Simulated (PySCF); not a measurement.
Predicted microwave data (PBE0-D3(BJ)/def2-SVP geometry optimisation, gas phase (PySCF 2.14.0)) for one isomer of C2H8SSi:

- Rotational constants: A = 20905, B = 1430, C = 1393 MHz
- Dipole components: |μa| = 0.77 D, |μb| = 0.36 D, |μc| = 0.75 D
- Inertial defect: -14.80 u·Å²
- κ: -1.00

**Question.** Which structure is it? (One computed conformer of each.)
A. `[CH3:1][CH2:2][SiH2:3][SH:4]` with C1–C2–Si3–S4 179°, C2–Si3–S4–H 65°
B. `[CH3:1][SiH2:2][S:3][CH3:4]` with C1–Si2–S3–C4 -179°
C. `[SiH3:1][CH2:2][CH2:3][SH:4]` with Si1–C2–C3–S4 -176°, C2–C3–S4–H -63°
D. `[CH3:1][S:2][CH2:3][SiH3:4]` with C1–S2–C3–Si4 179°

**Answer.** C. It is [SiH3]CCS. The candidates at the same level (rigid rotor, commonest isotopes):

```csv
SMILES,A (MHz),B (MHz),C (MHz),μa (D),μb (D),μc (D),Δ (u·Å²),point group,rotor
C[SiH2]SC,10549,2315,1990,0.18,0.90,0.00,-12.32,Cs,near-prolate asymmetric top
[SiH3]CCS,20905,1430,1393,0.77,0.36,0.75,-14.80,–,–
CC[SiH2]S,13948,1792,1668,1.58,0.63,0.81,-15.11,–,near-prolate asymmetric top
CSC[SiH3],14866,1880,1741,0.70,1.69,0.00,-12.44,Cs,near-prolate asymmetric top
```

`C[SiH2]SC` has B 62 % too high; `CSC[SiH3]` has B 31 % too high; `CC[SiH2]S` has A 33 % too low. No structure here is proved a minimum.

Cost: 4 timed runs behind this (PBE0-D3(BJ)/def2-SVP geometry optimisation; inputs of 12 atoms) took 12 to 20 s of wall time each, on one thread of Arm Neoverse V1 or Intel Xeon Platinum 8488C (where recorded). Some hosts were shared with other jobs.
